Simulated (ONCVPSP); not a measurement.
# Th, ONCV: configuration errors across variants

```json
{"Element": "thorium (Th)", "Generator": "ONCVPSP 4.0.1", "Type": "optimised norm-conserving Vanderbilt (ONCV)", "Functional": "Wu-Cohen", "Relativity": "scalar-relativistic", "Frozen core": "[Xe] 4f14 5d10", "Valence charge": "12", "Reference configuration": "6s2 6p6 6d2 7s1.5 7p0.5", "Partial waves": "6s+7s: rc 2.70 bohr, ncon 4, nbas 7, qcut 3.5 1/bohr, 2 projectors; 6p+7p: rc 3.50 bohr, ncon 3, nbas 7, qcut 3.3 1/bohr, 2 projectors; 6d: rc 3.05 bohr, ncon 4, nbas 7, qcut 3.3 1/bohr, 2 projectors, debl 2.6 Ha; f scattering state at 0.26 Ha: rc 3.60 bohr, ncon 4, nbas 8, qcut 3.1 1/bohr, 1 projector", "Local potential": "polynomial inside 2.40 bohr (lpopt 3, dvloc0 -1 Ha)", "Core correction": "polynomial model core, fcfact 0.5"}
```

In the f channel the program set the typed energies aside and used -0.164 Ha.

All-electron excitation energies from the reference (eV): (1) 6s2 6p6 6d2 7s2 7p0 -1.645; (2) 6s2 6p6 6d2 7s1 7p0 5.290; (3) 6s2 6p6 6d2 7s0 7p0 17.465; (4) 6s2 6p6 6d1 7s2 7p1 0.670.

3 further variants failed, have other tests or another functional or relativity, and are left out.

Errors AE − PS in meV (a dash: test not solved or not reliable):

| change | (1) | (2) | (3) | (4) | bound ghosts | GHOST(+) flags above zero |
| --- | --- | --- | --- | --- | --- | --- |
| base | -0.2 | -2.8 | -16 | -5.2 | none | none |
| core correction polynomial model core, fcfact 1.22 | -0.3 | -2.9 | -16 | -5.3 | none | none |
| f: qcut 4.3 | -0.2 | -2.8 | -16 | -5.2 | none | none |

(1) Give the same row for: s: qcut 4.9; p: qcut 4.6; d: qcut 4.6; f: qcut 4.3.

## Answers

(1) -0.1, -3.0, -14, -3.1; bound ghosts: none; GHOST(+) flags above zero: none.

Time and hardware: 4 timed runs behind this took 4.9 s of wall time each, on one thread (processor not recorded).
